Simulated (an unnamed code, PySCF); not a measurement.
C3H9ClSi2, singlet, geometry from GFN2-xTB. Base run: CASSCF(2,2)/STO-3G (PySCF).

Here is a job for PySCF.
```python
from pyscf import gto, scf, mcscf
import numpy

mol = gto.Mole()
mol.atom = '''
    Si    1.91917110   -0.42399430    0.46059650
    Cl    2.81325404    1.38023242    0.66806113
    C     0.28009251   -0.16573487   -0.42537246
    C    -0.85518234   -0.80782197   -0.15385459
    Si   -2.50172317   -0.54087242   -1.03644363
    C    -3.79001994    0.01097467    0.24578649
    H     1.71668275   -0.98176324    1.79598799
    H     2.81648709   -1.27213212   -0.32452155
    H     0.26558291    0.56895085   -1.22422540
    H    -0.84127103   -1.54164022    0.64516409
    H    -2.91902354   -1.81197888   -1.64587444
    H    -2.34232627    0.48379382   -2.07463610
    H    -3.50412953    0.94662511    0.71863544
    H    -3.90914310   -0.73072713    1.03085326
    H    -4.76179026    0.15854803   -0.21591957
'''
mol.basis = 'sto-3g'
mol.verbose = 3
mol.build()

mf = scf.RHF(mol)
mf.kernel()
mc = mcscf.CASSCF(mf, 2, 2)
mc.fix_spin_(ss=0.0)
mc.kernel()
occ = numpy.linalg.eigvalsh(mc.fcisolver.make_rdm1(mc.ci, mc.ncas, mc.nelecas))[::-1]
ss = mc.fcisolver.spin_square(mc.ci, mc.ncas, mc.nelecas)[0]
print('natural occupations', occ.round(4), ' <S^2>', round(ss, 4))
```

Programs used: unnamed code, PySCF; a row that names a program was run with it.

Variants of this job, named by their change:

| change | ΔE vs base (kcal/mol) | natural occupations | <S^2> of the state |
|---|---|---|---|
| base | 0.000 | 1.88 0.12 | 0.00 |
| solver = newton | 0.000 | 1.88 0.12 | 0.00 |
| code = unnamed | 0.015 | - | - |
| active space = 8 electrons, 8 orbitals | (withheld) | (withheld) | 0.00 |
| orbitals = fixed (CASCI); correction = SC-NEVPT2 | (withheld) | (withheld) | 0.00 |
| active space = 6 electrons, 5 orbitals | (withheld) | (withheld) | 0.00 |
| fix_spin_ = off | 0.000 | 1.88 0.12 | 0.00 |
| start = MP2 natural orbitals | 0.000 | 1.88 0.12 | 0.00 |
| correction = SC-NEVPT2 | -142.4 | 1.88 0.12 | 0.00 |
| code = unnamed; correction = SC-NEVPT2, all electrons | -142.4 | - | - |
| conv_tol = 1e-5 | 0.000 | 1.88 0.12 | 0.00 |

Complete the blanks.


- active space = 8 electrons, 8 orbitals, ΔE vs base (kcal/mol): -40.84
- active space = 8 electrons, 8 orbitals, natural occupations: 1.98 1.98 1.98 1.89 0.11 0.02 0.02 0.02
- orbitals = fixed (CASCI); correction = SC-NEVPT2, ΔE vs base (kcal/mol): -144.2
- orbitals = fixed (CASCI); correction = SC-NEVPT2, natural occupations: 1.94 0.06
- active space = 6 electrons, 5 orbitals, ΔE vs base (kcal/mol): -5.64
- active space = 6 electrons, 5 orbitals, natural occupations: 2.00 1.99 1.88 0.12 0.01

Active orbitals are taken around the Fermi level unless the row says otherwise; CASSCF can end in different local minima, and two programs can end on different orbitals. State-averaged rows give the lowest state.
